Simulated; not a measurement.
Program: an electronic-structure code.

input.yaml

```yaml
crystal:
  lattice:
    - [5.048742, 0.0, 0.0]
    - [2.524371, 4.372339, 0.0]
    - [0.0, 0.0, 17.486426]
  atoms:
    - { symbol: H, position: [0.1666667, 0.1666667, 0.0571872] }
    - { symbol: H, position: [0.6666667, 0.1666667, 0.0571872] }
    - { symbol: H, position: [0.1666667, 0.6666667, 0.0571872] }
    - { symbol: H, position: [0.6666667, 0.6666667, 0.0571872] }
    - { symbol: C, position: [0.1666667, 0.1666667, 0.1200932] }
    - { symbol: C, position: [0.6666667, 0.1666667, 0.1200932] }
    - { symbol: C, position: [0.1666667, 0.6666667, 0.1200932] }
    - { symbol: C, position: [0.6666667, 0.6666667, 0.1200932] }
    - { symbol: C, position: [-0.1666667, 0.3333333, 0.1495609] }
    - { symbol: C, position: [0.3333333, 0.3333333, 0.1495609] }
    - { symbol: C, position: [-0.1666667, 0.8333333, 0.1495609] }
    - { symbol: C, position: [0.3333333, 0.8333333, 0.1495609] }
    - { symbol: C, position: [-0.16648282, 0.33346714, 0.23875101] }
    - { symbol: C, position: [0.33571572, 0.33942623, 0.23958769] }
    - { symbol: C, position: [-0.16048913, 0.83561782, 0.23957056] }
    - { symbol: C, position: [0.33653761, 0.83642824, 0.24672765] }
    - { symbol: C, position: [0.00416387, 0.00335828, 0.26072941] }
    - { symbol: C, position: [0.51020492, 0.01005059, 0.26916101] }
    - { symbol: C, position: [-0.00100185, 0.49891599, 0.26748869] }
    - { symbol: C, position: [0.50344877, 0.50406544, 0.26074974] }
    - { symbol: Cl, position: [0.57346693, 0.07293401, 0.37059926] }
    - { symbol: Cl, position: [-0.04069736, 0.45798926, 0.36998322] }
    - { symbol: Cl, position: [0.02661935, 1.1175189, 0.62690833] }
    - { symbol: In, position: [-0.30661743, 0.78630337, 0.58141002] }
basis:
  ecutwfc: 420.0
kpoints:
  mp_grid: { grid: [3, 3, 1] }
hamiltonian:
  xc: pbe
  pseudopotentials: { kind: paw, paw: { folder: soft_1 } }
scf:
  occupations: { method: gaussian, width: 0.02 }
  lower_state_search: "off"
  max_iter: 73
neb:
  images: 0
  f_tol: 0.05
  initial_path: idpp
  max_iterations: 8
  constraints: [{ sites: [0, 1, 2, 3, 4, 5, 6, 7, 8, 9, 10, 11] }]
  final_atoms:
    - { symbol: H, position: [0.16666668, 0.16666667, 0.05718721] }
    - { symbol: H, position: [0.66666673, 0.16666667, 0.05718721] }
    - { symbol: H, position: [0.16666669, 0.6666667, 0.05718721] }
    - { symbol: H, position: [0.66666673, 0.6666667, 0.05718721] }
    - { symbol: C, position: [0.16666668, 0.16666667, 0.12009315] }
    - { symbol: C, position: [0.66666673, 0.16666667, 0.12009315] }
    - { symbol: C, position: [0.16666669, 0.6666667, 0.12009315] }
    - { symbol: C, position: [0.66666673, 0.6666667, 0.12009315] }
    - { symbol: C, position: [-0.16666667, 0.33333335, 0.14956087] }
    - { symbol: C, position: [0.33333337, 0.33333335, 0.14956087] }
    - { symbol: C, position: [-0.16666666, 0.83333337, 0.14956087] }
    - { symbol: C, position: [0.33333338, 0.83333337, 0.14956087] }
    - { symbol: C, position: [-0.16068004, 0.32472363, 0.23957882] }
    - { symbol: C, position: [0.3354298, 0.32487773, 0.23955281] }
    - { symbol: C, position: [-0.16655166, 0.83289115, 0.2387233] }
    - { symbol: C, position: [0.33628438, 0.82696716, 0.24676555] }
    - { symbol: C, position: [0.00399674, -0.00757787, 0.26079356] }
    - { symbol: C, position: [0.50325641, -0.00758289, 0.26064119] }
    - { symbol: C, position: [-0.00137878, 0.50201891, 0.26761073] }
    - { symbol: C, position: [0.50999989, 0.47960827, 0.26920142] }
    - { symbol: Cl, position: [0.52864701, -0.05288699, 0.56306783] }
    - { symbol: Cl, position: [-0.04388898, 0.58283502, 0.36973571] }
    - { symbol: Cl, position: [0.5706049, 0.35268715, 0.37050389] }
    - { symbol: In, position: [-0.13946198, 1.28015258, 0.58069856] }
  order_check: true
```

Command:

```bash
$ dft run input.yaml --threads 2 --pin off --max-ram 5120MiB --backend cpu --events-out ev --progress --plain --runs-dir out
```

Does this input run?

The program refused the input.

```
Error: invalid value for `neb.images`: must be ≥ 1; got 0
```

Cost: the PBE path search behind this (24 atoms in its input) lasted 0.02 s of wall time on 2 threads of Arm Neoverse V2. The host was shared, so the time is rough. The program was a development build.
